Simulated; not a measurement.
Reaction (ligand exchange at the In–O bond): `[OH][InH][Cl]` + ethanol → `CC[O][InH][Cl]` + H₂O

Program: an electronic-structure code. Geometries: PBE0-D4/def2-TZVP. ΔE: electronic, gas phase. CCSD(T)/CBS adds triple-zeta CCSD(T) − MP2 to the extrapolated MP2 energy (def2 sets, frozen cores). This one scheme is used for every species. Functionals use def2-TZVPP. B3LYP here is the variant with VWN-RPA as its local correlation; programs differ in this. def2 core potentials past Kr. For In outer-core shells are correlated without core-valence functions, which leaves a few kJ/mol of doubt a bond. One conformer a species, not always the lowest.

(1) Is it downhill or uphill in electronic energy at CCSD(T)/CBS, and by how much? (Best estimate.)

(2) What do these levels give: revPBE-D4, B3LYP-D4, r2SCAN0-D4, BHLYP-D4, ωB97M-V, PBE, revPBE, PBE0, r2SCAN0, MP2/def2-SVP, CCSD/def2-SVP, CCSD(T)/def2-TZVPP? (Best estimate.)

Largest T1 diagnostic among the species: 0.015.

Answers

(1) Computed: Downhill: ΔE = -1.0 kcal/mol.

(2) The calculation gave: revPBE-D4 -0.1, B3LYP-D4 -0.1, r2SCAN0-D4 0.6, BHLYP-D4 0.0, ωB97M-V 0.6, PBE 1.7, revPBE 2.5, PBE0 1.7, r2SCAN0 1.1, MP2/def2-SVP -0.5, CCSD/def2-SVP -0.2, CCSD(T)/def2-TZVPP -0.5 kcal/mol.

Leaving LDA and LC-ωPBE aside and taking each functional with its dispersion term where it has one, the values, not all of them listed here, spread over 1.4 kcal/mol, from BLYP-D4 to B2PLYP. LDA lies −1.5 kcal/mol from PBE without D4. In def2-TZVPP, CCSD(T) changes the Hartree–Fock value by −3.2 kcal/mol (the triples alone add −0.6 kcal/mol) and MP2 changes it by −3.5 kcal/mol.

Wall times of runs on species here (3 to 11 atoms): BLYP-D4/def2-TZVPP single point (4 runs), 0.2 to 1.9 s each; PBE-D4/def2-TZVPP single point (4 runs), 0.25 to 2.3 s each; B97M-V/def2-TZVPP single point (4 runs), 0.55 to 6.5 s each; PBE0-D4/def2-TZVP vibrational analysis (4 runs), 0.8 s to 2.2 min each. They ran on 2 to 4 threads of Intel Xeon 6975P-C (where recorded). Some hosts were shared with other jobs. The program was a development build.
